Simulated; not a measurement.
The numbers below are computed, except where a source is named.
Lr XVIII, configuration [Hg] 5f6. Code: a radial shooting solver on a logarithmic mesh with Libxc functionals. Model: non-relativistic Kohn-Sham, PBE, spin-polarised, spherical densities, point nucleus; open shells are filled with parallel spins first (spin-orbit coupling, left out, can overturn this in heavy ions); relativity is left out, which matters for an element this heavy.

Normalised radial functions P(r) = r R(r), r in bohr:

| r | 5p down | 5d down | 5f up |
|---|---|---|---|
| 0.0007472 | 0.0016 | 0.0000 | 0.0000 |
| 0.000863 | 0.0021 | 0.0000 | 0.0000 |
| 0.0009887 | 0.0028 | 0.0000 | 0.0000 |
| 0.001142 | 0.0036 | 0.0000 | 0.0000 |
| 0.001319 | 0.0048 | 0.0000 | 0.0000 |
| 0.001523 | 0.0063 | 0.0001 | 0.0000 |
| 0.001745 | 0.0082 | 0.0001 | 0.0000 |
| 0.002015 | 0.0108 | 0.0002 | 0.0000 |
| 0.002327 | 0.0142 | 0.0002 | 0.0000 |
| 0.002666 | 0.0183 | 0.0004 | 0.0000 |
| 0.003079 | 0.0239 | 0.0005 | 0.0000 |
| 0.003556 | 0.0311 | 0.0008 | 0.0000 |
| 0.004074 | 0.0398 | 0.0012 | 0.0000 |
| 0.004705 | 0.0513 | 0.0018 | 0.0000 |
| 0.005434 | 0.0658 | 0.0027 | 0.0000 |
| 0.006275 | 0.0839 | 0.0041 | 0.0001 |
| 0.00719 | 0.1049 | 0.0059 | 0.0001 |
| 0.008303 | 0.1318 | 0.0088 | 0.0001 |
| 0.009589 | 0.1640 | 0.0129 | 0.0003 |
| 0.01099 | 0.1994 | 0.0185 | 0.0004 |
| 0.01269 | 0.2420 | 0.0270 | 0.0007 |
| 0.01465 | 0.2890 | 0.0388 | 0.0012 |
| 0.01679 | 0.3357 | 0.0543 | 0.0020 |
| 0.01939 | 0.3844 | 0.0766 | 0.0033 |
| 0.02239 | 0.4276 | 0.1065 | 0.0055 |
| 0.02586 | 0.4585 | 0.1457 | 0.0090 |
| 0.02963 | 0.4686 | 0.1926 | 0.0142 |
| 0.03421 | 0.4497 | 0.2535 | 0.0226 |
| 0.03951 | 0.3910 | 0.3252 | 0.0355 |
| 0.04527 | 0.2924 | 0.4001 | 0.0536 |
| 0.05228 | 0.1406 | 0.4811 | 0.0812 |
| 0.06038 | -0.0526 | 0.5534 | 0.1202 |
| 0.06917 | -0.2552 | 0.6001 | 0.1703 |
| 0.07989 | -0.4587 | 0.6088 | 0.2393 |
| 0.09226 | -0.6063 | 0.5561 | 0.3254 |
| 0.1066 | -0.6489 | 0.4259 | 0.4264 |
| 0.1221 | -0.5578 | 0.2275 | 0.5290 |
| 0.141 | -0.3118 | -0.0498 | 0.6331 |
| 0.1628 | 0.0556 | -0.3596 | 0.7139 |
| 0.1865 | 0.4410 | -0.6281 | 0.7475 |
| 0.2154 | 0.7776 | -0.8169 | 0.7145 |
| 0.2488 | 0.9210 | -0.8400 | 0.5914 |
| 0.285 | 0.8038 | -0.6726 | 0.3848 |
| 0.3292 | 0.4074 | -0.3023 | 0.0797 |
| 0.3802 | -0.1829 | 0.2037 | -0.2847 |
| 0.4391 | -0.8090 | 0.7368 | -0.6600 |
| 0.503 | -1.2772 | 1.1547 | -0.9727 |
| 0.5809 | -1.5239 | 1.4129 | -1.2069 |
| 0.6709 | -1.4845 | 1.4414 | -1.3047 |
| 0.7686 | -1.2433 | 1.2824 | -1.2648 |
| 0.8877 | -0.8873 | 0.9929 | -1.1044 |
| 1.025 | -0.5431 | 0.6718 | -0.8674 |
| 1.175 | -0.2945 | 0.4078 | -0.6223 |
| 1.356 | -0.1296 | 0.2065 | -0.3877 |
| 1.567 | -0.0468 | 0.0878 | -0.2098 |
| 1.809 | -0.0135 | 0.0306 | -0.0966 |
| 2.073 | -0.0033 | 0.0092 | -0.0390 |
| 2.394 | -0.0006 | 0.0020 | -0.0121 |
| 2.765 | -0.0001 | 0.0003 | -0.0029 |
| 3.167 | 0.0000 | 0.0000 | -0.0006 |
| 3.658 | 0.0000 | 0.0000 | -0.0001 |

5p down: eigenvalue -617.08 eV, 3 radial nodes at r = 0.0582, 0.160, 0.365 bohr, <r> = 0.635 bohr, 90 % of the charge inside 0.894 bohr. 5d down: eigenvalue -497.16 eV, 2 radial nodes at r = 0.138, 0.360 bohr, <r> = 0.673 bohr, 90 % of the charge inside 0.962 bohr. 5f up: eigenvalue -351.47 eV, 1 radial node at r = 0.340 bohr, <r> = 0.757 bohr, 90 % of the charge inside 1.11 bohr.

The calculation behind this took 0.29 s of wall time on one thread (processor not recorded).
